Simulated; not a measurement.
All-electron atom: the radium ion Ra84+ in [He] 2s2.

All-electron calculation, scalar-relativistic Kohn-Sham, LDA (Slater exchange, VWN5 correlation), spin-polarised, spherical densities, finite nucleus; Fermi nuclear charge, rms radius 5.7211 fm. Program: a radial shooting solver on a logarithmic mesh with Libxc functionals.

Energy parts (eV):
| part | energy |
|---|---|
| total | -294931.18 |
| kinetic | 377868.30 |
| electron-nucleus | -677505.84 |
| Hartree | 6806.43 |
| exchange-correlation | -2100.08 |

Orbitals (lengths in bohr, moments of r in powers of bohr; <r^-3> diverges for s and p1/2; r(90%) holds 90 % of the orbital's charge):
orbital  occ.  eigenvalue (eV)  <r^-3>      <r>  r(90%)
1s          2        -115452.3       -  0.01452  0.0268
2s          2        -28957.87       -  0.05905  0.0916

The highest occupied level is 2s at -28958 eV. Summed over all electrons, <r^2> = 0.008851 bohr^2, which gives a Langevin (diamagnetic) susceptibility term of -0.00701 x 10^-6 cm^3/mol. For comparison, the ionisation energy in NIST's Atomic Spectra Database is 29050 eV (theoretical). In exact Kohn-Sham theory the highest level is minus the ionisation energy, but local and semilocal functionals leave it too shallow, through self-interaction and a potential that decays too fast; potentials with the right tail come closer. The density falls to 0.001 e/bohr^3 at r = 0.24 bohr. The electron density at the nucleus is 4.71e+06 e/bohr^3 (large components only).

Beside tabulated values, note that scalar-relativistic runs lack spin-orbit coupling.

Time and hardware: the calculation behind this took 0.04 s on one thread (processor not recorded).
